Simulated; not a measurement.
Species: Ne IV. Configuration: [He] 2s2 2p1 3s2 (not the ground configuration).

Method: non-relativistic Kohn-Sham, BLYP, spin-unpolarised, spherical densities, point nucleus; computed with a radial shooting solver on a logarithmic mesh with Libxc functionals.

Energy parts (Ry):
part                      energy
total                 -238.91134
kinetic                238.57167
electron-nucleus      -528.71065
Hartree                 69.79472
exchange-correlation   -18.56708

Orbitals (lengths in bohr, moments of r in powers of bohr; <r^-3> diverges for s and p1/2; r(max) is where P^2 peaks; r(90%) holds 90 % of the orbital's charge):
| orbital | occ. | eigenvalue (Ry) | <1/r> | r(max) | <r^-3> | r(90%) |
|---|---|---|---|---|---|---|
| 1s | 2 | -70.70863 | 9.622 | 0.1028 | - | 0.282 |
| 2s | 2 | -9.64529 | 1.969 | 0.6185 | - | 1.15 |
| 2p | 1 | -8.15819 | 1.895 | 0.5203 | 20.22 | 1.11 |
| 3s | 2 | -2.68256 | 0.6795 | 1.890 | - | 3.04 |

The highest occupied level is 3s at -36.498 eV. The density falls to 0.001 e/bohr^3 at r = 3.53 bohr. Virial ratio -V/T = 2.00142. Summed over all electrons, <r^2> = 11.76 bohr^2, which gives a Langevin (diamagnetic) susceptibility term of -9.32 x 10^-6 cm^3/mol.

The run behind this took 0.04 s of wall time on one thread (processor not recorded).
